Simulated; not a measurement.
The gradient vanishes at this geometry of [ICl2]+ (point group D∞h).

```xyz
3

I      0.0000     0.0000     0.0000
Cl     0.0000     0.0000     2.3991
Cl     0.0000     0.0000    -2.3991
```
Charge +1, spin multiplicity 1.

Q: A frequency calculation with PBE/def2-TZVP with def2 ECPs, restricted as run follows. What does it show?

A: Saddle of order 2, 150i, 99i cm⁻¹. Modes (cm⁻¹): 150i, 99i, 309, 310. The two imaginary modes are the bends, which would be degenerate in a state of full D∞h symmetry; their splitting points to a restricted closed-shell solution that breaks the cylindrical symmetry, so their sizes should not be taken at face value. The lowest imaginary mode moves mainly Cl2, Cl3, I1. Stepping along it and relaxing lowers the energy by 133.7 kJ/mol: the bonds are kept, in a shape that is bent, 104° (that point against this one: Cl–I 2.29 against 2.40 Å; sorted bond angles differing by up to 76°), and the point group is then C2v (minimum).
